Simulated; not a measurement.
Coupled-cluster diagnostics for CdMe(OMe) (C2H6CdO).

Geometry of the singlet (PBE0-D4/def2-SVP):

```
atom   x (Å)   y (Å)   z (Å)
 Cd1  -0.401   0.179  -0.482
  C2  -0.461   1.544  -2.060
  H3   0.512   1.576  -2.571
  H4  -0.696   2.551  -1.686
  H5  -1.230   1.249  -2.789
  O6  -0.489  -1.158   0.969
  C7   0.478  -1.415   1.927
  H8   1.437  -1.791   1.510
  H9   0.117  -2.198   2.622
 H10   0.734  -0.537   2.559
```

In the def2 sets Cd takes a core potential; there is no spin–orbit coupling. Correlated methods freeze 3 core orbitals; core or outer-core shells of Cd are correlated, in sets that lack core-valence functions.

(1) Estimate the CCSD(T) correlation energy, the shares of MP2 and (T), T1 and the reference's ⟨S²⟩ for: charge 0, singlet, own geometry in def2-TZVP; and the rough time on 4 threads of Intel Xeon on a shared host.

## Answers

(1) 
```csv
state,basis,correlation (eV),MP2 share (%),(T) share (%),T1,⟨S²⟩ (pure),wall time
"charge 0, singlet, own geometry",def2-TZVP,-31.002,96.9,2.9,0.014,0.00 (0.00),88 s
```
Customary marks for T1 are 0.02 (closed shells), 0.045 (open shells) and about 0.05 (3d metals). T1 stays under 0.02 throughout.
